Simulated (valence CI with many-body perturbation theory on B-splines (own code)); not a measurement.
# E1 line list for Ds¹⁰⁵⁺

Computed by configuration interaction combined with many-body perturbation theory (CI+MBPT): three valence electrons over a frozen Dirac-Fock core [He], a basis of 11 s, 11 p, 9 d, 7 f, 5 g, 2 h, 1 i functions for each j, with the one-electron correlation potential Σ1 (screened to all orders), the two-electron term Σ2, the three-electron term Σ3, Breit, model QED; selected single and double excitations, second order for the rest (own B-spline code, finite nucleus).

No measured spectrum was set against this ion. As an estimate, large intervals hold to a few tenths of a per cent, small ones and those within an open d or f shell to about a per cent.

Lines 101 to 150 of 277 in falling wavelength, among levels below 42030 eV, chosen from the strongest by gf and those to the six lowest levels. Wavelengths and rates use the calculated energies. Electric multipoles are in the length gauge, E1 and E2 with the static RPA response of the core. Weak lines are less certain than strong ones. Lines between different terms over intervals too small for the method are left out, as are lines whose strength nearly cancels. The highest levels of a list are the least certain.

Levels are named by their leading jj configuration (3d3/2^4 stands for four electrons in 3d with j = 3/2), which in mixed levels can hold well under half, so a name can repeat and another be missing. Letters in brackets count levels of one name in rising energy.

```csv
λ vac (nm),Upper,Lower,A (s⁻¹),S (a.u.) with core polarisation,S without
0.1505,(2s 2p1/2 4d5/2) J=5/2 [b],(2s 2p1/2 3p3/2) J=3/2 [b],7.25e+14,7.32e-03,7.32e-03
0.1504,(2s 2p1/2 4d5/2) J=3/2,(2s 2p1/2 3p3/2) J=3/2 [b],2.00e+14,1.34e-03,1.34e-03
0.1504,(2s 2p1/2 4d5/2) J=5/2 [a],(2s 2p1/2 3p3/2) J=3/2 [a],8.60e+14,8.66e-03,8.66e-03
0.1503,(2s 2p1/2 4d5/2) J=7/2,(2s 2p1/2 3p3/2) J=5/2,8.64e+14,1.16e-02,1.16e-02
0.1502,(2s 2p1/2 4d5/2) J=5/2 [b],(2s 2p1/2 3p3/2) J=5/2,1.33e+14,1.34e-03,1.34e-03
0.1502,(2s^2 4d5/2) J=5/2,(2s^2 3p3/2) J=3/2,8.35e+14,8.38e-03,8.38e-03
0.1265,(2s 2p1/2 4p1/2) J=3/2,(2s 2p1/2 3s) J=1/2 [b],2.43e+14,9.72e-04,9.72e-04
0.1261,(2s^2 2p3/2) J=3/2,(2s 2p1/2^2) J=1/2,6.82e+12,2.70e-05,2.71e-05
0.1260,(2p1/2^2 4p1/2) J=1/2,(2p1/2^2 3s) J=1/2,6.29e+14,1.24e-03,1.24e-03
0.1256,(2s 2p1/2 4p1/2) J=1/2 [a],(2s 2p1/2 3s) J=1/2 [a],5.40e+14,1.05e-03,1.05e-03
0.1255,(2s 2p1/2 4p1/2) J=3/2,(2s 2p1/2 3s) J=3/2,3.58e+14,1.40e-03,1.40e-03
0.1253,(2s^2 4p1/2) J=1/2,(2s^2 3s) J=1/2,6.46e+14,1.25e-03,1.25e-03
0.1251,(2s 2p1/2 4p1/2) J=1/2 [b],(2s 2p1/2 3s) J=3/2,5.21e+14,1.01e-03,1.01e-03
0.1162,(2s 2p1/2 2p3/2) J=3/2 [a],(2s^2 2p1/2) J=1/2,7.87e+12,2.43e-05,2.44e-05
0.1158,(2s 2p3/2^2) J=5/2,(2s^2 2p3/2) J=3/2,2.35e+14,1.08e-03,1.08e-03
0.1153,(2p1/2 2p3/2^2) J=3/2,(2s 2p1/2 2p3/2) J=1/2,6.03e+14,1.83e-03,1.83e-03
0.1153,(2p1/2 2p3/2^2) J=3/2,(2s 2p1/2 2p3/2) J=3/2 [b],7.63e+13,2.31e-04,2.31e-04
0.1152,(2p1/2 2p3/2^2) J=5/2,(2s 2p1/2 2p3/2) J=3/2 [b],7.45e+14,3.37e-03,3.37e-03
0.1148,(2p1/2 2p3/2 3s) J=1/2,(2s 2p1/2 3s) J=1/2 [b],4.59e+14,6.86e-04,6.87e-04
0.1148,(2p1/2 2p3/2 3s) J=3/2 [b],(2s 2p1/2 3s) J=1/2 [b],5.57e+14,1.66e-03,1.66e-03
0.1146,(2p3/2^3) J=3/2,(2s 2p3/2^2) J=3/2,1.48e+15,4.40e-03,4.41e-03
0.1146,(2p3/2^3) J=3/2,(2s 2p3/2^2) J=1/2,3.62e+14,1.07e-03,1.08e-03
0.1144,(2p1/2 2p3/2 3p1/2) J=3/2 [a],(2s 2p1/2 3p1/2) J=3/2,3.33e+14,9.84e-04,9.85e-04
0.1144,(2p1/2 2p3/2 3p1/2) J=5/2,(2s 2p1/2 3p1/2) J=3/2,7.75e+14,3.44e-03,3.44e-03
0.1143,(2p1/2 2p3/2 3p1/2) J=3/2 [b],(2s 2p1/2 3p1/2) J=1/2 [b],7.77e+14,2.29e-03,2.29e-03
0.1142,(2s 2p1/2 2p3/2) J=3/2 [b],(2s^2 2p1/2) J=1/2,9.82e+14,2.89e-03,2.89e-03
0.1142,(2p1/2^2 2p3/2) J=3/2,(2s 2p1/2^2) J=1/2,7.34e+14,2.16e-03,2.16e-03
0.1142,(2p1/2 2p3/2 3p1/2) J=1/2,(2s 2p1/2 3p1/2) J=1/2 [a],6.57e+14,9.65e-04,9.66e-04
0.1142,(2p1/2 2p3/2 3p1/2) J=3/2 [a],(2s 2p1/2 3p1/2) J=1/2 [a],4.35e+14,1.28e-03,1.28e-03
0.1142,(2s 2p1/2 2p3/2) J=1/2,(2s^2 2p1/2) J=1/2,1.01e+15,1.49e-03,1.49e-03
0.1141,(2p1/2 2p3/2 3s) J=5/2,(2s 2p1/2 3s) J=3/2,7.25e+14,3.19e-03,3.19e-03
0.1140,(2s 2p3/2 3p1/2) J=1/2,(2s^2 3p1/2) J=1/2,9.71e+14,1.42e-03,1.42e-03
0.1140,(2s 2p3/2 3p1/2) J=3/2 [b],(2s^2 3p1/2) J=1/2,1.03e+15,3.03e-03,3.03e-03
0.1140,(2p1/2 2p3/2^2) J=1/2,(2s 2p1/2 2p3/2) J=1/2,5.02e+14,7.34e-04,7.35e-04
0.1140,(2s 2p3/2 3s) J=1/2,(2s^2 3s) J=1/2,9.65e+14,1.41e-03,1.41e-03
0.1139,(2p1/2 2p3/2^2) J=1/2,(2s 2p1/2 2p3/2) J=3/2 [b],1.02e+15,1.49e-03,1.49e-03
0.1139,(2p1/2 2p3/2 3s) J=3/2 [a],(2s 2p1/2 3s) J=1/2 [a],6.02e+14,1.76e-03,1.76e-03
0.1138,(2s 2p3/2 3s) J=3/2 [b],(2s^2 3s) J=1/2,9.28e+14,2.70e-03,2.70e-03
0.1137,(2p1/2 2p3/2^2) J=3/2,(2s 2p1/2 2p3/2) J=5/2,7.78e+13,2.26e-04,2.26e-04
0.1137,(2s 2p3/2^2) J=1/2,(2s^2 2p3/2) J=3/2,7.66e+14,1.11e-03,1.11e-03
0.1137,(2s 2p3/2^2) J=3/2,(2s^2 2p3/2) J=3/2,1.50e+15,4.34e-03,4.34e-03
0.1136,(2p1/2 2p3/2^2) J=5/2,(2s 2p1/2 2p3/2) J=5/2,7.03e+14,3.05e-03,3.06e-03
0.1134,(2p1/2 2p3/2^2) J=3/2,(2s 2p1/2 2p3/2) J=3/2 [a],7.33e+14,2.11e-03,2.11e-03
0.1132,(2p1/2 2p3/2^2) J=5/2,(2s 2p1/2 2p3/2) J=3/2 [a],1.98e+13,8.52e-05,8.52e-05
0.1132,(2s 2p1/2 4d3/2) J=3/2 [b],(2s 2p1/2 3p1/2) J=1/2 [b],2.30e+14,6.60e-04,6.60e-04
0.1125,(2p3/2^3) J=3/2,(2s 2p3/2^2) J=5/2,3.92e+14,1.10e-03,1.10e-03
0.1124,(2p1/2^2 4d3/2) J=3/2,(2p1/2^2 3p1/2) J=1/2,5.07e+14,1.42e-03,1.42e-03
0.1123,(2s^2 4d3/2) J=3/2,(2s^2 3p1/2) J=1/2,4.21e+14,1.18e-03,1.18e-03
0.1122,(2s 2p1/2 4d3/2) J=3/2 [a],(2s 2p1/2 3p1/2) J=1/2 [a],4.38e+14,1.22e-03,1.22e-03
0.1121,(2s 2p1/2 4d3/2) J=5/2,(2s 2p1/2 3p1/2) J=3/2,4.68e+14,1.95e-03,1.95e-03
```

Run time: the run behind this took 1.7 min (wall time) on one thread of Intel Xeon Platinum 8488C (Sapphire Rapids). The host was shared, so the time is rough.
